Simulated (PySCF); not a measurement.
**A survey of 29Si NMR shifts**

- geometry from GFN2-xTB
- shielding tensors at PBE0/pcSseg-1 (GIAO)
- program: PySCF 2.14
- one averaged value for each set of equivalent atoms, no relativistic terms, one conformer, gas phase

Shieldings were converted by a linear fit to measured shifts: 29Si: δ = 279.94 − 0.822σ (rms 8.9 ppm, 72 shifts, 25.8 ppm with the 6 outliers that the fit left out vs TMS, solution or neat liquid). Occasional misses reach two or three times the rms, and more in compound classes unlike the fitted ones.

Question: Give the 29Si shifts of `C/C(=C/C=O)O[SiH2]CF`, `C=CN([SiH3])[C@@H](C)C(C)C`, `C#C[C@@H]1CC[Si@H]([SiH3])C1=C`, `CO[Si@H]1CC(CO)=C1F`.

Answer: 
```
                                                           compound                                              environment  δ (ppm)
                                               C/C(=C/C=O)O[SiH2]CF                              silicon bonded to C, O, 2 H    -33.8
                                         C=CN([SiH3])[C@@H](C)C(C)C                                 silicon bonded to N, 3 H    -48.5
[CH:1]#[C:2][C@@H:3]1[CH2:4][CH2:5][Si@H:6]([SiH3:7])[C:8]1=[CH2:9]  Si6: silicon bonded to 2 C, Si, H, in a 5-membered ring    -44.0
[CH:1]#[C:2][C@@H:3]1[CH2:4][CH2:5][Si@H:6]([SiH3:7])[C:8]1=[CH2:9]                           Si7: silicon bonded to Si, 3 H   -100.0
                                                CO[Si@H]1CC(CO)=C1F        silicon bonded to 2 C, O, H, in a 4-membered ring    -23.2
```

Question: Order these by 29Si shift, lowest first.
A. O=c1ccscc1C[SiH3]
B. CCN[SiH2][C@@H](C)C1CC1
C. C=CN([SiH3])[C@@H](C)CCC

Answer: A (-62.7 ppm, silicon bonded to C, 3 H), C (-48.5 ppm, silicon bonded to N, 3 H), B (-29.0 ppm, silicon bonded to C, N, 2 H).

Cost: 7 timed runs behind this (PBE0/pcSseg-1 NMR shielding; inputs of 17 to 26 atoms) needed 38 s to 2.8 min of wall time each (median 60 s), on one thread of various Arm Neoverse and Intel Xeon processors. The hosts were shared with other jobs, which can slow a run.
